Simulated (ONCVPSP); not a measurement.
## PBEsol ONCV dataset for tungsten (W), fully relativistic all-electron reference.

ONCVPSP 4.0.1 was run on this input:

```
# ATOM AND REFERENCE CONFIGURATION
# atsym  z   nc   nv     iexc    psfile
  W 74.00   10    3  -116133      upf
#
#   n    l    f
    1    0    2.00
    2    0    2.00
    2    1    6.00
    3    0    2.00
    3    1    6.00
    3    2   10.00
    4    0    2.00
    4    1    6.00
    4    2   10.00
    4    3   14.00
    5    0    2.00
    5    1    6.00
    5    2    4.00
#
# PSEUDOPOTENTIAL AND OPTIMIZATION
# lmax
    2
#
#   l,   rc,      ep,       ncon, nbas, qcut
    0    1.25    0.00    3    8    5.40
    1    0.45    0.00    3    7   15.40
    2    2.15    0.00    4    9    7.30
#
# LOCAL POTENTIAL
# lloc, lpopt,  rc(5),   dvloc0
    4    1    0.30   -1.00
#
# VANDERBILT-KLEINMAN-BYLANDER PROJECTORs
# l, nproj, debl
    0    1    1.40
    1    2    1.10
    2    2    1.30
#
# MODEL CORE CHARGE
# icmod, fcfact, rcfact
    0    0.00    0.00
#
# LOG DERIVATIVE ANALYSIS
# epsh1, epsh2, depsh
   -5.00    5.00    0.04
#
# OUTPUT GRID
# rlmax, drl
    6.00    0.01
#
# TEST CONFIGURATIONS
# ncnf
    4
# nvcnf
#   n    l    f
    4
    5    0    2.00
    5    1    6.00
    5    2    4.00
    6    0    2.00
#
    4
    5    0    2.00
    5    1    6.00
    5    2    4.00
    6    0    1.00
#
    3
    5    0    2.00
    5    1    6.00
    5    2    3.00
#
    4
    5    0    2.00
    5    1    6.00
    5    2    3.00
    6    0    2.00
#
```

Command:

```bash
oncvpspr.x < W.dat > W.out
```

The program printed (shortened: citation, most of the input echo, consistency checks and plot data are left out):

```
[... start of the log left out ...]

 for l=   2

    Fraction of norm inside rc  0.083365
    Optimizing pswf for qcut=   7.30 a_B^-1,  ecut=  26.68 Ha
    Residual kinetic energy error=  1.93D-08 Ha

    Energy error per electron        Cutoff
         Ha          eV             Ha
         0.01000     0.27211       10.41
         0.00100     0.02721       14.47
         0.00010     0.00272       17.96
         0.00001     0.00027       21.03

Construct Vanderbilt / Kleinmman-Bylander projectors

B matrix Hermiticity error, ll=  1  kap= -2
   1   2   -1.9487D-04

  Orthonormal projector coefficients  3.0926E+03  7.9026E+01

B matrix Hermiticity error, ll=  1  kap=  1
   1   2   -2.4870D-04

  Orthonormal projector coefficients  4.7490E+04  8.2321E+01

B matrix Hermiticity error, ll=  2  kap= -3
   1   2   -9.7043D-05

  Orthonormal projector coefficients  1.5889E+01  6.9674E-01

B matrix Hermiticity error, ll=  2  kap=  2
   1   2   -1.0165D-04

  Orthonormal projector coefficients  1.6820E+01  7.9162E-01
oncvpsp_r: lschvkbb convergence ERROR, n= 2  l= 1
```

The run stopped because the bound-state solver with the separable projectors failed.

The run took about 2.4 s on one core of a shared server CPU.
